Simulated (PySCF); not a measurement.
Isomers of C3H7Ga. Method used: PBE0-D3(BJ)/def2-SVP geometry optimisation, gas phase (PySCF 2.14.0). One conformer each; no zero-point energy, no entropy. No frequencies were run at this level. Point groups hold within 0.08 Å.

Question: Rank from lowest to highest electronic energy at this level (kcal/mol).
A. `[CH2:1]=[CH:2][CH2:3][GaH2:4]` with C1–C2–C3–Ga4 104°, C2–C3–Ga4–H -14° and 168°
B. `[GaH2:1][CH:2]1[CH2:3][CH2:4]1` with H–Ga1–C2–C3 -146° and 34°
C. `C=[C](C)[GaH2]`

Answer: C (0.0), A (1.8), B (2.7).

As drawn, the lowest has a C=C bond outside aromatic rings, which the highest lacks; the highest has a three-membered ring, which the lowest lacks. Neighbours under 2.5 kcal/mol apart (C=[C](C)[GaH2] and C=C[CH2][GaH2]; C=C[CH2][GaH2] and [GaH2][CH]1CC1) can change places with a better method, another conformer or zero-point energy.

| SMILES | E (Eh) | E rel (kcal/mol) | dipole (D) | point group | A, B, C (MHz) |
| --- | --- | --- | --- | --- | --- |
| C=[C](C)[GaH2] | -2042.61046 | 0.0 | 0.84 | near Cs | 8950, 2900, 2220 |
| C=C[CH2][GaH2] | -2042.60766 | 1.8 | 0.52 | C1 | 16096, 1962, 1870 |
| [GaH2][CH]1CC1 | -2042.60616 | 2.7 | 0.91 | Cs | 14858, 2461, 2399 |

Q: How do the relative energies change in single points at PBE0/pcSseg-1 (no added dispersion term) on the same geometries?

A: 
```tsv
SMILES	PBE0-D3(BJ)/def2-SVP (kcal/mol)	PBE0/pcSseg-1 (kcal/mol)	shift
C=[C](C)[GaH2]	0.0	0.0	0.0
C=C[CH2][GaH2]	1.8	2.1	+0.3
[GaH2][CH]1CC1	2.7	4.0	+1.3
```

Each column counts from its own lowest isomer. The order is unchanged; the largest shift is 1.3 kcal/mol.

Q: As an exercise, what shares would exp(−E/RT) give at 2000 K from these electronic energies alone (no entropy, no degeneracies)?

A: RT = 3.974 kcal/mol: C=[C](C)[GaH2] 46.5 %, C=C[CH2][GaH2] 29.9 %, [GaH2][CH]1CC1 23.6 %.

Wall time of the runs with 11 atoms in the input: PBE0/pcSseg-1 NMR shielding (3 runs), 9.8 to 13 s each; PBE0-D3(BJ)/def2-SVP geometry optimisation (3 runs), 20 to 58 s each. They ran on one thread (processor not recorded). The times give a sense of scale, and aren't a controlled comparison.
